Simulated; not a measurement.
A set of 12 reactions (substitution), with CCSD(T)/CBS values in kJ/mol:

| reaction | ΔE |
| --- | --- |
| `C[NH][GeH2][Cl]` + `N[SiH2]N` → `CN[SiH2]N` + `[NH2][GeH2][Cl]` | 4.0 |
| `O/C=C/[SiH2]Cl` + HCl → `O/C=C\Cl` + `[SiH3]Cl` | 68.7 |
| `C[CH]([SiH3])[GeH3]` + NH₃ → `N[CH]([SiH3])[GeH3]` + CH₄ | 42.8 |
| `O=C[SiH]([SiH3])Cl` + `N#CO` → `N#COC=O` + `[SiH3][SiH2]Cl` | -13.9 |
| `[CH3][GeH2][CH2][AlH2]` + `N[SiH2]N` → `N[SiH2]N[CH2][AlH2]` + `[CH3][GeH3]` | 102.3 |
| `[CH3][SnH2][SiH2]Cl` + `N[SiH](O)Br` → `CO[SiH](N)Br` + `Cl[SiH2][SnH3]` | 87.8 |
| `Cc1cccnc1C` + `N[Si](F)(F)F` → `CN[Si](F)(F)F` + `Cc1ccccn1` | 50.8 |
| `C=CC(=O)OCC` + `[NH2][AlH][OH]` → `C[O][AlH][NH2]` + `C=CC(=O)OC` | 75.0 |
| `CC(C)[O][AlH2]` + `[CH3][SnH]([OH])[SH]` → `C[O][SnH]([CH3])[SH]` + `CC[O][AlH2]` | 72.1 |
| `C[N]=[V]([NH2])([NH2])[NH2]` + `[OH][Ge][SH]` → `C[O][Ge][SH]` + `[NH]=[V]([NH2])([NH2])[NH2]` | 58.4 |
| `C=C(N)[TeH]` + HBr → `C=C(N)Br` + H₂Te | 21.6 |
| `FCCCl` + CH₃OH → `COCCCl` + H–F | -15.1 |

Calculated with an electronic-structure code (gas phase, PBE0-D4/def2-TZVP geometries, no zero-point term in ΔE). CCSD(T)/CBS adds triple-zeta CCSD(T) − MP2 to the extrapolated MP2 energy (def2 sets, frozen cores). This one scheme is used for every species. Double bonds are as drawn, so ΔE can hold a change between cis and trans. DFT in def2-TZVPP. B3LYP here is the variant with VWN-RPA as its local correlation; programs differ in this. def2 core potentials past Kr. For Br, Ge, Sn, Te, V outer-core shells are correlated without core-valence functions, which leaves a few kJ/mol of doubt a bond. Scalar relativity is left out up to krypton. Each species was taken in one conformer, which may not be the lowest.

Question: Give the mean, mean absolute and largest difference (level minus CCSD(T)/CBS, kJ/mol) for: PBE-D4, r2SCAN-D4, PBE0-D4, B3LYP-D4, ωB97X-V, PBE, PBE0, B3LYP, HF/def2-TZVPP, CCSD(T)/def2-TZVPP, MP2/def2-QZVPP, SCS-MP2/def2-QZVPP, MP2/CBS(def2), CCSD/CBS(def2). (Best estimate.)

Answer: the program gave:
```csv
level,mean,mean absolute,largest
PBE-D4,-4.3,5.4,-9.2
r2SCAN-D4,-2.9,4.5,-8.7
PBE0-D4,-3.1,4.0,-9.1
B3LYP-D4,-6.1,7.6,-15.1
ωB97X-V,-5.5,7.0,-14.2
PBE,-5.1,7.0,11.7
PBE0,-3.9,5.7,10.0
B3LYP,-7.3,10.1,-17.0
HF/def2-TZVPP,-9.5,13.0,-22.7
CCSD(T)/def2-TZVPP,-2.2,2.4,-6.2
MP2/def2-QZVPP,4.3,5.9,27.4
SCS-MP2/def2-QZVPP,0.5,3.0,19.4
MP2/CBS(def2),5.3,6.6,28.4
CCSD/CBS(def2),-0.6,1.4,-2.9
```

The largest T1 diagnostic in the set is 0.032, for `[NH]=[V]([NH2])([NH2])[NH2]` (customary mark 0.02).

CCSD(T)/CBS is a level of theory with its own doubt, and the functionals carry their triple-zeta basis error, so these figures describe this set and don't rank the functionals.

Wall times of runs on species here (2 to 17 atoms): PBE-D4/def2-TZVPP single point (47 runs), 0.2 to 8 s each on 2 to 4 threads, plus one NVIDIA H100 GPU for 6 of the runs; r2SCAN-D4/def2-TZVPP single point (47 runs), 0.5 to 13 s each on 2 to 4 threads, plus one NVIDIA H100 GPU for 6 of the runs; MP2/def2-QZVPP single point (33 runs), 3.7 to 36 s each on 2 to 4 threads, plus one NVIDIA H100 GPU for 8 of the runs; PBE0-D4/def2-TZVP vibrational analysis (32 runs), 1.2 s to 4.1 min each on 2 to 4 threads, plus one NVIDIA H100 GPU for 3 of the runs. They ran on various AMD EPYC, Arm Neoverse and Intel Xeon processors (where recorded). Some hosts and some GPUs were shared, so the times are rough. The program was a development build.
